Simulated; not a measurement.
Reactions of C2H6AlF, SMILES `[CH3][AlH][CH2]F`.

Calculated with an electronic-structure code (gas phase, PBE0-D4/def2-TZVP geometries, no zero-point term in ΔE). CCSD(T)/CBS adds triple-zeta CCSD(T) − MP2 to the extrapolated MP2 energy (def2 sets, frozen cores). This one scheme is used for every species, atoms too. Functionals use def2-TZVPP. No spin–orbit coupling; open shells (•) take unrestricted orbitals. Spin–orbit coupling would lower the free atoms: a little for F. def2 core potentials past Kr. For Br, Ga, Te outer-core shells are correlated without core-valence functions, so the limit isn't a true one: a few kJ/mol of doubt a bond, and 10 to 20 or more in all where bonds break to atoms. Scalar relativity is left out up to krypton. Each species was taken in one conformer, which may not be the lowest. Close contacts that the SMILES don't draw, and that count in the energies: Te···Al 2.86 Å in `[CH3][AlH][CH2][TeH]`.

| reaction | CCSD(T)/CBS(def2) (kcal/mol) |
| --- | --- |
| `[CH3][AlH][CH2]F` + `CB(N)O` → `CNB(C)O` + `F[CH2][AlH2]` | ? |
| `[CH3][AlH][CH2]F` + CH₃OH → `C[O][AlH][CH2]F` + CH₄ | -35.1 |
| `[CH3][AlH][CH2]F` + `BCS` → `BCSCF` + `[CH3][AlH2]` | 1.1 |
| `[CH3][AlH][CH2]F` + HBr → `F[CH2][AlH][Br]` + CH₄ | -41.9 |
| `[CH3][AlH][CH2]F` + `[CH3][GaH][NH2]` → `[CH3][GaH][NH]CF` + `[CH3][AlH2]` | 2.2 |
| `[CH3][AlH][CH2]F` + H–F → `F[CH2][AlH][F]` + CH₄ | ? |
| `[CH3][AlH][CH2]F` → `[CH3][AlH2]` + `[CH]F` | 90.3 |
| `[CH3][AlH][CH2]F` + H₂Te → `[CH3][AlH][CH2][TeH]` + H–F | -29.3 |
| `[CH3][AlH][CH2]F` → `[CH2][AlH][CH3]`• + F• | 103.0 |
| `[CH3][AlH][CH2]F` + CH₃SH → `C[S][AlH][CH2]F` + CH₄ | ? |

**Question.** Fill in the missing values. (Estimate.)

**Answer.** Computed: `[CH3][AlH][CH2]F` + `CB(N)O` → `CNB(C)O` + `F[CH2][AlH2]`: +20.6 kcal/mol; `[CH3][AlH][CH2]F` + H–F → `F[CH2][AlH][F]` + CH₄: -45.9 kcal/mol; `[CH3][AlH][CH2]F` + CH₃SH → `C[S][AlH][CH2]F` + CH₄: -29.3 kcal/mol.

Largest T1 diagnostic: 0.018, for `[CH]F`.

Wall times of runs on species here (2 to 13 atoms): PBE0-D4/def2-TZVPP single point (22 runs), 0.15 to 4.3 s each on 2 to 4 threads; PBE0-D4/def2-TZVP relaxation (22 runs), 0.76 to 80 s each on 2 to 4 threads; PBE0-D4/def2-TZVP vibrational analysis (16 runs), 1.2 s to 2.7 min each on 2 to 4 threads; CCSD(T)/def2-TZVPP single point (22 runs), 0.25 s to 6.5 min each on 2 to 4 threads, plus one NVIDIA H100 GPU for one of the runs. They ran on various AMD EPYC, Arm Neoverse and Intel Xeon processors (where recorded). Some hosts and some GPUs were shared, so the times are rough. The program was a development build.
